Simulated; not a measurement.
# Molecular dynamics of ClH3Sn

Input file:

```yaml
crystal:
  periodic: [false, false, false]
  atoms:
    - { symbol: Sn, position_ang: [-0.04643, 0.0, 0.016938] }
    - { symbol: H, position_ang: [0.045858, 0.0, 1.738965] }
    - { symbol: Cl, position_ang: [2.196173, 0.0, -0.775516] }
    - { symbol: H, position_ang: [-0.781001, 1.432677, -0.600843] }
    - { symbol: H, position_ang: [-0.781001, -1.432677, -0.600843] }
basis:
  gaussian: { orbitals: def2-SVP }
hamiltonian:
  xc: pbe
md:
  timestep: 0.25
  n_steps: 250
  ensemble: nve_milne
  temperature: 1000.0
  initial_velocities: maxwell_boltzmann
  seed: 46941
```

Command:

```bash
$ dft run input.yaml --threads 1 --pin off --max-ram 2048MiB --backend cpu --events-out ev --progress --plain --runs-dir out
```

It starts from a relaxed structure.

Output, in part (one step line in 3, the closing report, with atoms numbered from 0):

```
md step     0: t =     0.00 fs  T =  1000.0 K  F+E_penalty+E_count = -18393.83029830 eV  E_kin = 0.387780 eV  conserved = -18393.44251830 eV  (23 SCF iters)
md step     3: t =     0.75 fs  T =   978.7 K  F+E_penalty+E_count = -18393.82205280 eV  E_kin = 0.379534 eV  conserved = -18393.44251841 eV  (22 SCF iters)
md step     6: t =     1.50 fs  T =   917.3 K  F+E_penalty+E_count = -18393.79821300 eV  E_kin = 0.355695 eV  conserved = -18393.44251843 eV  (22 SCF iters)
md step     9: t =     2.25 fs  T =   828.8 K  F+E_penalty+E_count = -18393.76392296 eV  E_kin = 0.321404 eV  conserved = -18393.44251851 eV  (22 SCF iters)
md step    12: t =     3.00 fs  T =   733.5 K  F+E_penalty+E_count = -18393.72697250 eV  E_kin = 0.284454 eV  conserved = -18393.44251848 eV  (22 SCF iters)
md step    15: t =     3.75 fs  T =   651.8 K  F+E_penalty+E_count = -18393.69525946 eV  E_kin = 0.252741 eV  conserved = -18393.44251840 eV  (19 SCF iters)
md step    18: t =     4.50 fs  T =   596.4 K  F+E_penalty+E_count = -18393.67377401 eV  E_kin = 0.231256 eV  conserved = -18393.44251826 eV  (19 SCF iters)
md step    21: t =     5.25 fs  T =   567.7 K  F+E_penalty+E_count = -18393.66266893 eV  E_kin = 0.220151 eV  conserved = -18393.44251807 eV  (23 SCF iters)
md step    24: t =     6.00 fs  T =   554.6 K  F+E_penalty+E_count = -18393.65756791 eV  E_kin = 0.215050 eV  conserved = -18393.44251784 eV  (22 SCF iters)
md step    27: t =     6.75 fs  T =   540.0 K  F+E_penalty+E_count = -18393.65190990 eV  E_kin = 0.209392 eV  conserved = -18393.44251768 eV  (22 SCF iters)
md step    30: t =     7.50 fs  T =   509.1 K  F+E_penalty+E_count = -18393.63992759 eV  E_kin = 0.197410 eV  conserved = -18393.44251757 eV  (24 SCF iters)
md step    33: t =     8.25 fs  T =   454.5 K  F+E_penalty+E_count = -18393.61876373 eV  E_kin = 0.176246 eV  conserved = -18393.44251759 eV  (24 SCF iters)
md step    36: t =     9.00 fs  T =   377.9 K  F+E_penalty+E_count = -18393.58906568 eV  E_kin = 0.146548 eV  conserved = -18393.44251761 eV  (25 SCF iters)
md step    39: t =     9.75 fs  T =   288.3 K  F+E_penalty+E_count = -18393.55431158 eV  E_kin = 0.111794 eV  conserved = -18393.44251757 eV  (26 SCF iters)
md step    42: t =    10.50 fs  T =   198.6 K  F+E_penalty+E_count = -18393.51952554 eV  E_kin = 0.077008 eV  conserved = -18393.44251768 eV  (26 SCF iters)
md step    45: t =    11.25 fs  T =   122.3 K  F+E_penalty+E_count = -18393.48996290 eV  E_kin = 0.047445 eV  conserved = -18393.44251818 eV  (26 SCF iters)
md step    48: t =    12.00 fs  T =    71.1 K  F+E_penalty+E_count = -18393.47007834 eV  E_kin = 0.027560 eV  conserved = -18393.44251823 eV  (18 SCF iters)
md step    51: t =    12.75 fs  T =    52.5 K  F+E_penalty+E_count = -18393.46285828 eV  E_kin = 0.020340 eV  conserved = -18393.44251862 eV  (17 SCF iters)
md step    54: t =    13.50 fs  T =    69.5 K  F+E_penalty+E_count = -18393.46946001 eV  E_kin = 0.026942 eV  conserved = -18393.44251846 eV  (18 SCF iters)
md step    57: t =    14.25 fs  T =   120.1 K  F+E_penalty+E_count = -18393.48909809 eV  E_kin = 0.046579 eV  conserved = -18393.44251863 eV  (17 SCF iters)
md step    60: t =    15.00 fs  T =   197.5 K  F+E_penalty+E_count = -18393.51912168 eV  E_kin = 0.076603 eV  conserved = -18393.44251851 eV  (26 SCF iters)
md step    63: t =    15.75 fs  T =   290.8 K  F+E_penalty+E_count = -18393.55530226 eV  E_kin = 0.112784 eV  conserved = -18393.44251836 eV  (23 SCF iters)
md step    66: t =    16.50 fs  T =   386.4 K  F+E_penalty+E_count = -18393.59237379 eV  E_kin = 0.149855 eV  conserved = -18393.44251852 eV  (26 SCF iters)
md step    69: t =    17.25 fs  T =   470.3 K  F+E_penalty+E_count = -18393.62488645 eV  E_kin = 0.182368 eV  conserved = -18393.44251854 eV  (25 SCF iters)
md step    72: t =    18.00 fs  T =   530.9 K  F+E_penalty+E_count = -18393.64837399 eV  E_kin = 0.205855 eV  conserved = -18393.44251851 eV  (25 SCF iters)
md step    75: t =    18.75 fs  T =   562.5 K  F+E_penalty+E_count = -18393.66066115 eV  E_kin = 0.218143 eV  conserved = -18393.44251864 eV  (25 SCF iters)
md step    78: t =    19.50 fs  T =   568.3 K  F+E_penalty+E_count = -18393.66288905 eV  E_kin = 0.220370 eV  conserved = -18393.44251866 eV  (23 SCF iters)
md step    81: t =    20.25 fs  T =   559.9 K  F+E_penalty+E_count = -18393.65963320 eV  E_kin = 0.217115 eV  conserved = -18393.44251866 eV  (23 SCF iters)
md step    84: t =    21.00 fs  T =   554.6 K  F+E_penalty+E_count = -18393.65759259 eV  E_kin = 0.215074 eV  conserved = -18393.44251863 eV  (23 SCF iters)
md step    87: t =    21.75 fs  T =   568.5 K  F+E_penalty+E_count = -18393.66297101 eV  E_kin = 0.220453 eV  conserved = -18393.44251850 eV  (19 SCF iters)
md step    90: t =    22.50 fs  T =   608.9 K  F+E_penalty+E_count = -18393.67862579 eV  E_kin = 0.236107 eV  conserved = -18393.44251838 eV  (19 SCF iters)
md step    93: t =    23.25 fs  T =   670.6 K  F+E_penalty+E_count = -18393.70255568 eV  E_kin = 0.260037 eV  conserved = -18393.44251818 eV  (22 SCF iters)
md step    96: t =    24.00 fs  T =   737.9 K  F+E_penalty+E_count = -18393.72866978 eV  E_kin = 0.286152 eV  conserved = -18393.44251796 eV  (22 SCF iters)
md step    99: t =    24.75 fs  T =   791.3 K  F+E_penalty+E_count = -18393.74936781 eV  E_kin = 0.306850 eV  conserved = -18393.44251770 eV  (22 SCF iters)
md step   102: t =    25.50 fs  T =   814.7 K  F+E_penalty+E_count = -18393.75845253 eV  E_kin = 0.315935 eV  conserved = -18393.44251761 eV  (24 SCF iters)
md step   105: t =    26.25 fs  T =   800.7 K  F+E_penalty+E_count = -18393.75301313 eV  E_kin = 0.310496 eV  conserved = -18393.44251760 eV  (24 SCF iters)
md step   108: t =    27.00 fs  T =   751.2 K  F+E_penalty+E_count = -18393.73380375 eV  E_kin = 0.291286 eV  conserved = -18393.44251766 eV  (24 SCF iters)
md step   111: t =    27.75 fs  T =   675.5 K  F+E_penalty+E_count = -18393.70445426 eV  E_kin = 0.261937 eV  conserved = -18393.44251762 eV  (24 SCF iters)
md step   114: t =    28.50 fs  T =   587.0 K  F+E_penalty+E_count = -18393.67016197 eV  E_kin = 0.227644 eV  conserved = -18393.44251792 eV  (24 SCF iters)
md step   117: t =    29.25 fs  T =   500.0 K  F+E_penalty+E_count = -18393.63639441 eV  E_kin = 0.193876 eV  conserved = -18393.44251819 eV  (24 SCF iters)
md step   120: t =    30.00 fs  T =   426.4 K  F+E_penalty+E_count = -18393.60788267 eV  E_kin = 0.165365 eV  conserved = -18393.44251815 eV  (20 SCF iters)
md step   123: t =    30.75 fs  T =   375.1 K  F+E_penalty+E_count = -18393.58796604 eV  E_kin = 0.145448 eV  conserved = -18393.44251827 eV  (20 SCF iters)
md step   126: t =    31.50 fs  T =   350.0 K  F+E_penalty+E_count = -18393.57824270 eV  E_kin = 0.135724 eV  conserved = -18393.44251839 eV  (20 SCF iters)
md step   129: t =    32.25 fs  T =   350.6 K  F+E_penalty+E_count = -18393.57846232 eV  E_kin = 0.135944 eV  conserved = -18393.44251851 eV  (20 SCF iters)
md step   132: t =    33.00 fs  T =   371.6 K  F+E_penalty+E_count = -18393.58661574 eV  E_kin = 0.144097 eV  conserved = -18393.44251859 eV  (26 SCF iters)
md step   135: t =    33.75 fs  T =   404.1 K  F+E_penalty+E_count = -18393.59922566 eV  E_kin = 0.156707 eV  conserved = -18393.44251843 eV  (25 SCF iters)
md step   138: t =    34.50 fs  T =   436.7 K  F+E_penalty+E_count = -18393.61187876 eV  E_kin = 0.169360 eV  conserved = -18393.44251830 eV  (25 SCF iters)
md step   141: t =    35.25 fs  T =   457.8 K  F+E_penalty+E_count = -18393.62004371 eV  E_kin = 0.177525 eV  conserved = -18393.44251833 eV  (26 SCF iters)
md step   144: t =    36.00 fs  T =   458.1 K  F+E_penalty+E_count = -18393.62016575 eV  E_kin = 0.177647 eV  conserved = -18393.44251840 eV  (24 SCF iters)
md step   147: t =    36.75 fs  T =   434.2 K  F+E_penalty+E_count = -18393.61088678 eV  E_kin = 0.168368 eV  conserved = -18393.44251838 eV  (22 SCF iters)
md step   150: t =    37.50 fs  T =   390.7 K  F+E_penalty+E_count = -18393.59402059 eV  E_kin = 0.151502 eV  conserved = -18393.44251841 eV  (23 SCF iters)
md step   153: t =    38.25 fs  T =   340.9 K  F+E_penalty+E_count = -18393.57472210 eV  E_kin = 0.132204 eV  conserved = -18393.44251853 eV  (23 SCF iters)
md step   156: t =    39.00 fs  T =   303.9 K  F+E_penalty+E_count = -18393.56034627 eV  E_kin = 0.117828 eV  conserved = -18393.44251864 eV  (23 SCF iters)
md step   159: t =    39.75 fs  T =   297.8 K  F+E_penalty+E_count = -18393.55799320 eV  E_kin = 0.115475 eV  conserved = -18393.44251856 eV  (19 SCF iters)
md step   162: t =    40.50 fs  T =   332.8 K  F+E_penalty+E_count = -18393.57158875 eV  E_kin = 0.129070 eV  conserved = -18393.44251841 eV  (20 SCF iters)
md step   165: t =    41.25 fs  T =   406.0 K  F+E_penalty+E_count = -18393.59996389 eV  E_kin = 0.157446 eV  conserved = -18393.44251822 eV  (23 SCF iters)
md step   168: t =    42.00 fs  T =   501.7 K  F+E_penalty+E_count = -18393.63708456 eV  E_kin = 0.194567 eV  conserved = -18393.44251779 eV  (23 SCF iters)
md step   171: t =    42.75 fs  T =   597.9 K  F+E_penalty+E_count = -18393.67435907 eV  E_kin = 0.231841 eV  conserved = -18393.44251764 eV  (22 SCF iters)
md step   174: t =    43.50 fs  T =   673.7 K  F+E_penalty+E_count = -18393.70375093 eV  E_kin = 0.261233 eV  conserved = -18393.44251748 eV  (22 SCF iters)
md step   177: t =    44.25 fs  T =   716.1 K  F+E_penalty+E_count = -18393.72019726 eV  E_kin = 0.277680 eV  conserved = -18393.44251742 eV  (24 SCF iters)
md step   180: t =    45.00 fs  T =   722.1 K  F+E_penalty+E_count = -18393.72253068 eV  E_kin = 0.280013 eV  conserved = -18393.44251744 eV  (24 SCF iters)
md step   183: t =    45.75 fs  T =   697.6 K  F+E_penalty+E_count = -18393.71301392 eV  E_kin = 0.270496 eV  conserved = -18393.44251750 eV  (24 SCF iters)
md step   186: t =    46.50 fs  T =   653.9 K  F+E_penalty+E_count = -18393.69609180 eV  E_kin = 0.253574 eV  conserved = -18393.44251783 eV  (26 SCF iters)
md step   189: t =    47.25 fs  T =   604.6 K  F+E_penalty+E_count = -18393.67698184 eV  E_kin = 0.234464 eV  conserved = -18393.44251794 eV  (25 SCF iters)
md step   192: t =    48.00 fs  T =   562.1 K  F+E_penalty+E_count = -18393.66049425 eV  E_kin = 0.217976 eV  conserved = -18393.44251829 eV  (20 SCF iters)
md step   195: t =    48.75 fs  T =   535.6 K  F+E_penalty+E_count = -18393.65020935 eV  E_kin = 0.207691 eV  conserved = -18393.44251870 eV  (19 SCF iters)
md step   198: t =    49.50 fs  T =   529.9 K  F+E_penalty+E_count = -18393.64799842 eV  E_kin = 0.205480 eV  conserved = -18393.44251883 eV  (20 SCF iters)
md step   201: t =    50.25 fs  T =   544.9 K  F+E_penalty+E_count = -18393.65381625 eV  E_kin = 0.211297 eV  conserved = -18393.44251911 eV  (19 SCF iters)
md step   204: t =    51.00 fs  T =   575.6 K  F+E_penalty+E_count = -18393.66570950 eV  E_kin = 0.223191 eV  conserved = -18393.44251876 eV  (19 SCF iters)
md step   207: t =    51.75 fs  T =   612.5 K  F+E_penalty+E_count = -18393.68004330 eV  E_kin = 0.237525 eV  conserved = -18393.44251865 eV  (25 SCF iters)
md step   210: t =    52.50 fs  T =   643.3 K  F+E_penalty+E_count = -18393.69197935 eV  E_kin = 0.249461 eV  conserved = -18393.44251873 eV  (24 SCF iters)
md step   213: t =    53.25 fs  T =   654.4 K  F+E_penalty+E_count = -18393.69628157 eV  E_kin = 0.253763 eV  conserved = -18393.44251877 eV  (24 SCF iters)
md step   216: t =    54.00 fs  T =   634.3 K  F+E_penalty+E_count = -18393.68847729 eV  E_kin = 0.245958 eV  conserved = -18393.44251886 eV  (24 SCF iters)
md step   219: t =    54.75 fs  T =   577.0 K  F+E_penalty+E_count = -18393.66627114 eV  E_kin = 0.223752 eV  conserved = -18393.44251887 eV  (24 SCF iters)
md step   222: t =    55.50 fs  T =   485.7 K  F+E_penalty+E_count = -18393.63086698 eV  E_kin = 0.188348 eV  conserved = -18393.44251883 eV  (22 SCF iters)
md step   225: t =    56.25 fs  T =   374.1 K  F+E_penalty+E_count = -18393.58757713 eV  E_kin = 0.145058 eV  conserved = -18393.44251892 eV  (23 SCF iters)
md step   228: t =    57.00 fs  T =   264.3 K  F+E_penalty+E_count = -18393.54502773 eV  E_kin = 0.102509 eV  conserved = -18393.44251891 eV  (23 SCF iters)
md step   231: t =    57.75 fs  T =   181.0 K  F+E_penalty+E_count = -18393.51270820 eV  E_kin = 0.070189 eV  conserved = -18393.44251883 eV  (17 SCF iters)
md step   234: t =    58.50 fs  T =   142.0 K  F+E_penalty+E_count = -18393.49758203 eV  E_kin = 0.055063 eV  conserved = -18393.44251870 eV  (16 SCF iters)
md step   237: t =    59.25 fs  T =   151.8 K  F+E_penalty+E_count = -18393.50138595 eV  E_kin = 0.058867 eV  conserved = -18393.44251853 eV  (20 SCF iters)
md step   240: t =    60.00 fs  T =   200.2 K  F+E_penalty+E_count = -18393.52014829 eV  E_kin = 0.077630 eV  conserved = -18393.44251827 eV  (23 SCF iters)
md step   243: t =    60.75 fs  T =   267.3 K  F+E_penalty+E_count = -18393.54617054 eV  E_kin = 0.103653 eV  conserved = -18393.44251793 eV  (22 SCF iters)
md step   246: t =    61.50 fs  T =   332.0 K  F+E_penalty+E_count = -18393.57124631 eV  E_kin = 0.128729 eV  conserved = -18393.44251771 eV  (24 SCF iters)
md step   249: t =    62.25 fs  T =   378.9 K  F+E_penalty+E_count = -18393.58943215 eV  E_kin = 0.146914 eV  conserved = -18393.44251766 eV  (24 SCF iters)
md step   250: t =    62.50 fs  T =   389.2 K  F+E_penalty+E_count = -18393.59344790 eV  E_kin = 0.150929 eV  conserved = -18393.44251852 eV  (22 SCF iters)
Total energy: -18393.59348321 eV, -675.9520928825 hartree
Atom 0 at    -0.042676     0.000568     0.012288 Å, force    -0.362336    -0.282852     0.385636 eV/Å
Atom 1 at     0.031988    -0.278135     1.722281 Å, force     0.144657     0.592627     0.057656 eV/Å
Atom 2 at     2.185888     0.006235    -0.764340 Å, force     0.225504    -0.221913    -0.121883 eV/Å
Atom 3 at    -0.632217     1.413098    -0.781701 Å, force    -0.122896    -0.026703     0.276161 eV/Å
Atom 4 at    -0.996361    -1.421149    -0.248775 Å, force     0.115070    -0.061159    -0.597570 eV/Å
Dipole moment:    -0.430392     0.070636     0.115007 e Å
```

All steps were run. The conserved energy stayed within 0.00021 meV per atom of its start (net change -0.0002 meV per atom), so the integration is sound. Over the second half the temperature averaged 0.46 of the 1000 K drawn at the start: a run that starts near a minimum puts about half its kinetic energy into the potential. A run of 0.062 ps of so small a system gives no equilibrium averages.

The same pairs are bonded in the first frame and the last. Pairs count as bonded within 1.25 times the sum of covalent radii (0.12 Å more for H–H).

Last frame:

```xyz
5
Properties=species:S:1:pos:R:3
Sn -0.043 0.001 0.012
H 0.032 -0.278 1.722
Cl 2.186 0.006 -0.764
H -0.632 1.413 -0.782
H -0.996 -1.421 -0.249
```

Time of the run: 4.9 min on 1 thread of Arm Neoverse V1 (shared host), peak memory 0.099 GiB.
